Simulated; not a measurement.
Task: Successive ionisation energies (eV) of one element, from differences of total energies of ions in their ground configurations, starting at charge 22: 492.12, 664.37, 697.37, 730.65, 764.17, 797.86, 841.13, 876.23, 911.59, 947.17, 982.91, 1194.6, 1233.1, 1271.2, 1319.2, 1358.7, 1397.9, 1635.1, 1682.0, 2000.1, 2075.7, 2152.4. Calculated with a radial shooting solver on a logarithmic mesh with Libxc functionals: scalar-relativistic Kohn-Sham, exchange-only LDA, spin-polarised, spherical densities, point nucleus; open shells are filled with parallel spins first (spin-orbit coupling, left out, can overturn this in heavy ions). Which element is it?

Result: Mendelevium (Z = 101). The first species listed is Md22+ in [Xe] 4f14 5d10 6s1, the last Md43+ in [Kr] 4d10 4f12.

Timing: 23 timed runs behind this took 0.21 to 0.3 s of wall time each (median 0.27 s), on one thread (processor not recorded).
